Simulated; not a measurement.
`C[O][Al]([CH3])[F]` + H₂ → `C[O][AlH][F]` + CH₄ at 400 K and 1 bar (hydrogenolysis of the Al–C bond).

Computed with an electronic-structure code on PBE0-D4/def2-TZVP structures; ΔE is electronic, products minus reactants. CCSD(T)/CBS adds triple-zeta CCSD(T) − MP2 to the extrapolated MP2 energy (def2 sets, frozen cores). This one scheme is used for every species. Each species was taken in one conformer, which may not be the lowest.

```csv
species,CCSD(T)/CBS energy (Eh),H − E (kJ/mol),S (J/(mol·K))
`C[O][Al]([CH3])[F]`,-496.83409,247.2,410.9
H₂,-1.17544,38.0,139.0
`C[O][AlH][F]`,-457.55503,162.8,350.5
CH₄,-40.46206,131.3,197.2
```

H − E and S are ideal-gas, rigid-rotor, harmonic terms from PBE0-D4/def2-TZVP, for one conformer and one mirror image of each species. For small species the MP2-based limit differs from directly extrapolated CCSD(T) by up to some mEh (0.8 for H₂); such offsets cancel only in part. 1 Eh = 2625.50 kJ/mol, R = 8.31446 J/(mol·K).

Problem. By hand: ΔE, ΔH, ΔS and ΔG.

Solution. ΔE = (-457.55503) + (-40.46206) − (-496.83409) − (-1.17544) = -0.00756 Eh = -19.8 kJ/mol. Δ(H − E) = 162.8 + 131.3 − 247.2 − 38.0 = 8.9, so ΔH = -10.9 kJ/mol. ΔS = 350.5 + 197.2 − 410.9 − 139.0 = -2.2 J/(mol·K). ΔG = -10.9 − 400 × (-2.2)/1000 = -10.0 kJ/mol.

Problem. By hand: the equilibrium constant, and the temperature at which ΔG would vanish if ΔH and ΔS stayed fixed.

Solution. log₁₀ K = −ΔG/(RT ln 10) = 1.3. ΔG = 0 at ΔH/ΔS = 4955 K, far beyond where these terms or the molecules hold.

The number of gas molecules stays the same, so ΔS is small and ΔH decides. A doubt of 5 kJ/mol in ΔE shifts log₁₀ K by 0.7 here. Other conformers and mirror images would add mixing entropy, several J/(mol·K) or more a flexible species. Modes under 60 cm⁻¹, often nearly free rotors, make the harmonic entropy too high. These are equilibria of isolated gas molecules and say nothing of rates. Largest T1 diagnostic: 0.013 (customary marks: 0.02 for closed shells, 0.045 for open ones).

Wall-clock times of runs on species here (2 to 11 atoms): PBE0-D4/def2-TZVP relaxation (4 runs), 0.15 to 54 s each; PBE0-D4/def2-TZVP vibrational analysis (4 runs), 0.15 s to 2.5 min each. They ran on 2 to 4 threads of Arm Neoverse V2 (where recorded). Some hosts were shared, so the times are rough. The program was a development build.
